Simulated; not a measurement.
## Molecular dynamics of Cl2H4InN

Input:

```yaml
crystal:
  periodic: [false, false, false]
  atoms:
    - { symbol: In, position_ang: [-0.669215, 0.167027, -0.717009] }
    - { symbol: H, position_ang: [1.436324, 0.380485, -0.909267] }
    - { symbol: Cl, position_ang: [-1.43964, -1.636183, -2.035443] }
    - { symbol: Cl, position_ang: [-1.708774, 2.286449, -0.829996] }
    - { symbol: H, position_ang: [1.333999, 0.078847, 0.001261] }
    - { symbol: "N", position_ang: [0.417403, -0.310628, 1.110228] }
    - { symbol: H, position_ang: [0.359927, -1.279576, 1.461074] }
    - { symbol: H, position_ang: [0.269877, 0.313682, 1.919052] }
basis:
  gaussian: { orbitals: def2-SVP }
hamiltonian:
  xc: pbe
md:
  timestep: 0.5
  n_steps: 200
  ensemble: nve
  temperature: 300.0
  initial_velocities: maxwell_boltzmann
  seed: 5728
```

Launched with:

```bash
$ dft run input.yaml --threads 2 --pin off --max-ram 3072MiB --backend cpu --events-out ev --progress --plain --runs-dir out
```

It starts at the highest image of a converged band. Of that band: Neighbouring images differ by up to 1.5 eV, so the band resolves the path poorly. A vibrational analysis at the climbing image gives one clearly imaginary mode, 1041i cm⁻¹: a first-order saddle point.

Output, in part (one step line in 7, the closing report, with atoms numbered from 0):

```
md step     0: t =     0.00 fs  T =   300.0 K  F+E_penalty+E_count = -31754.53740745 eV  E_kin = 0.232668 eV  conserved = -31754.30473946 eV  (28 SCF iters)
md step     7: t =     3.50 fs  T =   224.7 K  F+E_penalty+E_count = -31754.47799112 eV  E_kin = 0.174266 eV  conserved = -31754.30372547 eV  (30 SCF iters)
md step    14: t =     7.00 fs  T =   187.3 K  F+E_penalty+E_count = -31754.44885441 eV  E_kin = 0.145285 eV  conserved = -31754.30356907 eV  (29 SCF iters)
md step    21: t =    10.50 fs  T =   196.9 K  F+E_penalty+E_count = -31754.45706827 eV  E_kin = 0.152699 eV  conserved = -31754.30436896 eV  (31 SCF iters)
md step    28: t =    14.00 fs  T =   183.1 K  F+E_penalty+E_count = -31754.44603063 eV  E_kin = 0.142021 eV  conserved = -31754.30400943 eV  (30 SCF iters)
md step    35: t =    17.50 fs  T =   206.3 K  F+E_penalty+E_count = -31754.46331423 eV  E_kin = 0.159965 eV  conserved = -31754.30334962 eV  (30 SCF iters)
md step    42: t =    21.00 fs  T =   331.2 K  F+E_penalty+E_count = -31754.56097118 eV  E_kin = 0.256871 eV  conserved = -31754.30410033 eV  (31 SCF iters)
md step    49: t =    24.50 fs  T =   456.2 K  F+E_penalty+E_count = -31754.65820367 eV  E_kin = 0.353790 eV  conserved = -31754.30441336 eV  (30 SCF iters)
md step    56: t =    28.00 fs  T =   519.7 K  F+E_penalty+E_count = -31754.70676461 eV  E_kin = 0.403064 eV  conserved = -31754.30370093 eV  (29 SCF iters)
md step    63: t =    31.50 fs  T =   600.3 K  F+E_penalty+E_count = -31754.76943638 eV  E_kin = 0.465606 eV  conserved = -31754.30383012 eV  (30 SCF iters)
md step    70: t =    35.00 fs  T =   708.8 K  F+E_penalty+E_count = -31754.85440548 eV  E_kin = 0.549703 eV  conserved = -31754.30470251 eV  (30 SCF iters)
md step    77: t =    38.50 fs  T =   700.3 K  F+E_penalty+E_count = -31754.84735915 eV  E_kin = 0.543107 eV  conserved = -31754.30425190 eV  (28 SCF iters)
md step    84: t =    42.00 fs  T =   633.2 K  F+E_penalty+E_count = -31754.79482507 eV  E_kin = 0.491066 eV  conserved = -31754.30375887 eV  (31 SCF iters)
md step    91: t =    45.50 fs  T =   617.7 K  F+E_penalty+E_count = -31754.78358257 eV  E_kin = 0.479067 eV  conserved = -31754.30451531 eV  (31 SCF iters)
md step    98: t =    49.00 fs  T =   568.7 K  F+E_penalty+E_count = -31754.74536944 eV  E_kin = 0.441082 eV  conserved = -31754.30428703 eV  (30 SCF iters)
md step   105: t =    52.50 fs  T =   518.9 K  F+E_penalty+E_count = -31754.70599634 eV  E_kin = 0.402459 eV  conserved = -31754.30353733 eV  (31 SCF iters)
md step   112: t =    56.00 fs  T =   569.6 K  F+E_penalty+E_count = -31754.74597875 eV  E_kin = 0.441741 eV  conserved = -31754.30423753 eV  (28 SCF iters)
md step   119: t =    59.50 fs  T =   587.5 K  F+E_penalty+E_count = -31754.76012110 eV  E_kin = 0.455628 eV  conserved = -31754.30449358 eV  (29 SCF iters)
md step   126: t =    63.00 fs  T =   548.4 K  F+E_penalty+E_count = -31754.72904922 eV  E_kin = 0.425313 eV  conserved = -31754.30373597 eV  (29 SCF iters)
md step   133: t =    66.50 fs  T =   560.4 K  F+E_penalty+E_count = -31754.73843248 eV  E_kin = 0.434616 eV  conserved = -31754.30381652 eV  (27 SCF iters)
md step   140: t =    70.00 fs  T =   596.8 K  F+E_penalty+E_count = -31754.76732128 eV  E_kin = 0.462842 eV  conserved = -31754.30447880 eV  (29 SCF iters)
md step   147: t =    73.50 fs  T =   601.6 K  F+E_penalty+E_count = -31754.77079337 eV  E_kin = 0.466579 eV  conserved = -31754.30421480 eV  (29 SCF iters)
md step   154: t =    77.00 fs  T =   614.1 K  F+E_penalty+E_count = -31754.78004303 eV  E_kin = 0.476292 eV  conserved = -31754.30375100 eV  (28 SCF iters)
md step   161: t =    80.50 fs  T =   646.6 K  F+E_penalty+E_count = -31754.80557690 eV  E_kin = 0.501511 eV  conserved = -31754.30406640 eV  (30 SCF iters)
md step   168: t =    84.00 fs  T =   694.6 K  F+E_penalty+E_count = -31754.84311482 eV  E_kin = 0.538739 eV  conserved = -31754.30437551 eV  (29 SCF iters)
md step   175: t =    87.50 fs  T =   711.3 K  F+E_penalty+E_count = -31754.85543369 eV  E_kin = 0.551632 eV  conserved = -31754.30380178 eV  (28 SCF iters)
md step   182: t =    91.00 fs  T =   717.2 K  F+E_penalty+E_count = -31754.85999696 eV  E_kin = 0.556248 eV  conserved = -31754.30374924 eV  (30 SCF iters)
md step   189: t =    94.50 fs  T =   773.2 K  F+E_penalty+E_count = -31754.90404354 eV  E_kin = 0.599637 eV  conserved = -31754.30440614 eV  (29 SCF iters)
md step   196: t =    98.00 fs  T =   755.4 K  F+E_penalty+E_count = -31754.88998065 eV  E_kin = 0.585879 eV  conserved = -31754.30410154 eV  (30 SCF iters)
md step   200: t =   100.00 fs  T =   737.5 K  F+E_penalty+E_count = -31754.87625895 eV  E_kin = 0.571993 eV  conserved = -31754.30426570 eV  (28 SCF iters)
Total energy: -31754.87631245 eV, -1166.9701802544 hartree
Atom 0 at    -0.813444     0.102935    -0.611454 Å, force     0.026806     0.302190    -0.034280 eV/Å
Atom 1 at     3.112464     1.736945    -4.087501 Å, force    -0.167237    -0.078117    -0.249150 eV/Å
Atom 2 at    -1.239566    -1.623172    -2.135722 Å, force    -0.079616    -0.050609    -0.203858 eV/Å
Atom 3 at    -1.483284     2.359781    -0.869355 Å, force    -0.040824    -0.042845    -0.173355 eV/Å
Atom 4 at     3.517237     1.926236    -3.473288 Å, force     0.163740     0.076402     0.251923 eV/Å
Atom 5 at     0.306348    -0.263083     1.090017 Å, force    -0.884280     0.402010     0.891422 eV/Å
Atom 6 at    -0.215752    -1.090981     1.464246 Å, force     0.503852     0.194778     0.087491 eV/Å
Atom 7 at    -0.008501     0.524541     1.736938 Å, force     0.477558    -0.803808    -0.570193 eV/Å
Dipole moment:    -0.044835    -0.132784     0.444409 e Å
```

All steps were run. The conserved energy stayed within 0.18 meV per atom of its start (net change 0.059 meV per atom), so the integration is sound. The system heated up, since it started high on the potential surface and ran downhill. A run of 0.1 ps of so small a system gives no equilibrium averages. The orbitals stay closed-shell, which can raise the energy where a bond breaks towards radicals; this wasn't checked here.

The step under study would form In1–N6, H2–H5 and break In1–H2, H5–N6. These pairs go: In1–N6 2.18 → 2.07 Å, H2–H5 0.96 → 0.76 Å, In1–H2 2.13 → 5.49 Å, H5–N6 1.49 → 5.99 Å. In the last frame they stand as after the step (other bonds may differ from the relaxed reactants and products). Also parted: In1–H5 2.13 → 5.50 Å. It ends as Cl2H2InN + H2. Pairs count as bonded within 1.25 times the sum of covalent radii (0.12 Å more for H–H).

Last frame:

```xyz
8
Properties=species:S:1:pos:R:3
In -0.813 0.103 -0.612
H 3.112 1.737 -4.088
Cl -1.240 -1.623 -2.136
Cl -1.483 2.360 -0.869
H 3.517 1.926 -3.473
N 0.306 -0.263 1.090
H -0.216 -1.091 1.464
H -0.009 0.524 1.737
```

Time of the run: 5.2 min on 2 threads of Arm Neoverse V2, on a shared host, peak memory 0.14 GiB.
